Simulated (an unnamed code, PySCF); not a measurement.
Gas-phase reaction (SMILES): BC (CH5B) + N (NH3) -> BN (BNH4) + C (CH4); ammonia cleaves one B-C bond, a model of a ligand-exchange step.

Structures are relaxed separately at B3LYP-D3(BJ)/def2-TZVP in the unnamed code, one conformer each, not searched for the lowest. Cores are frozen in the correlated levels unless marked. No spin-orbit coupling. No relativistic terms. CBS marks a two-point X^-3 extrapolation of the correlation energy; Hartree-Fock from the larger set. Thermal terms are rigid-rotor harmonic-oscillator values from B3LYP-D3(BJ) frequencies (unnamed code or PySCF) at 298.15 K and 1 atm. 1 Eh = 627.5095 kcal/mol.

```
species    E, CCSD(T)/CBS(def2-TZVPPD,def2-QZVPPD) (unnamed code) (Eh)  E, PBE-D3(BJ)/def2-TZVPD (unnamed code + dftd3) (Eh)  H - E (Eh)  G - E (Eh)
---------  -----------------------------------------------------  ----------------------------------------------  ----------  ----------
BC (CH5B)                                              -65.82640                                       -65.84904     0.06039     0.03227
N (NH3)                                                -56.50452                                       -56.51114     0.03799     0.01614
BN (BNH4)                                              -81.92877                                       -81.95225     0.05211     0.02622
C (CH4)                                                -40.45806                                       -40.46420     0.04840     0.02728
```

**Question.** Work out ΔE and ΔH, ΔG, ΔS and the equilibrium constant at 298.15 K at the first level, then ΔH at the second.

**Answer.** 
1. ΔE = [(-81.92877) + (-40.45806)] - [(-65.82640) + (-56.50452)] = -0.05591 Eh = -35.1 kcal/mol at CCSD(T)/CBS(def2-TZVPPD,def2-QZVPPD).
2. The terms H - E add up to 0.00213 Eh, so ΔH = (-0.05591 + (0.00213))×627.5095 = -33.7 kcal/mol.
3. The terms G - E add up to 0.00509 Eh, so ΔG = -31.9 kcal/mol, and ΔS = (0.00213 - (0.00509))×627509.5/298.15 = -6.2 cal/(mol K).
4. log10 K = -ΔG/(RT ln 10) = 23.4, with RT ln 10 = 1.3642 kcal/mol.
5. At PBE-D3(BJ)/def2-TZVPD the same steps give ΔE = -35.3 and ΔH = -34.0 kcal/mol, a shift of -0.2 from the first level (taken before rounding).
6. These values are not checked against measurement here, since the tables used lack a sound gas-phase enthalpy of formation for at least one species.
